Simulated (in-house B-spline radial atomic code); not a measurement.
## Es III (Es2+): [Ar] 3d10 4s2 (4p1/2)1 (4p3/2)4 4d10 4f14 5s2 5p6 5d10 5f11 6s2 6p6 7s1 (with a hole in an inner shell)

Method: Dirac-Kohn-Sham PBE, spherical fractional occupations, Fermi nucleus of rms radius 5.85048 fm. Calculated with a B-spline radial code for spherical atoms.

Effective charges: Z_r = [3n² - l(l+1)]/(2<r>) from the radius, Z_e = n√(-2ε) from the energy, and Slater's rules. Values are occupation-weighted means over j. An effective charge above Z reflects the relativistic contraction of the inner shells.

| shell | electrons | ε (eV) | <r> (bohr) | Z_r | Z_e | Slater |
| --- | --- | --- | --- | --- | --- | --- |
| 1s | 2 | -138670 | 0.0122 | 122.91 | 100.95 | 98.70 |
| 2s | 2 | -26699 | 0.05031 | 119.26 | 88.60 | 94.85 |
| 2p | 6 | -22153 | 0.04773 | 104.76 | 80.70 | 94.85 |
| 3s | 2 | -6933.7 | 0.1314 | 102.70 | 67.72 | 87.75 |
| 3p | 6 | -5669 | 0.1362 | 91.78 | 61.24 | 87.75 |
| 3d | 10 | -4458.2 | 0.1261 | 83.25 | 54.31 | 77.85 |
| 4s | 2 | -1871.1 | 0.2832 | 84.76 | 46.91 | 71.60 |
| 4p | 5 | -1403 | 0.3104 | 74.10 | 40.62 | 71.60 |
| 4d | 10 | -1002.4 | 0.3181 | 66.02 | 34.33 | 60.85 |
| 4f | 14 | -583.48 | 0.3077 | 58.50 | 26.19 | 49.45 |
| 5s | 2 | -446 | 0.574 | 65.33 | 28.63 | 42.20 |
| 5p | 6 | -307.96 | 0.6439 | 56.68 | 23.79 | 42.20 |
| 5d | 10 | -156.39 | 0.7479 | 46.13 | 16.95 | 28.85 |
| 6s | 2 | -78.165 | 1.258 | 42.92 | 14.38 | 12.90 |
| 6p | 6 | -45.263 | 1.561 | 33.95 | 10.94 | 12.90 |
| 5f | 11 | -26.333 | 1.067 | 29.53 | 6.96 | 18.50 |
| 7s | 1 | -17.348 | 3.143 | 23.38 | 7.90 | 4.20 |

The least bound orbital is 7s1/2 at -17.35 eV, and it is also the most diffuse (<r> = 3.143 bohr). The part-filled 4p shell lies below the filled 6p shell in orbital energy.

For the 1s electron the small component carries 15.1 % of the norm, the zero-frequency Breit interaction raises the level by 661.5 eV, self-energy by 475.9 eV, and vacuum polarisation lowers it by 133.1 eV.

The run behind this needed 1.5 s (wall time) on one thread (processor not recorded).
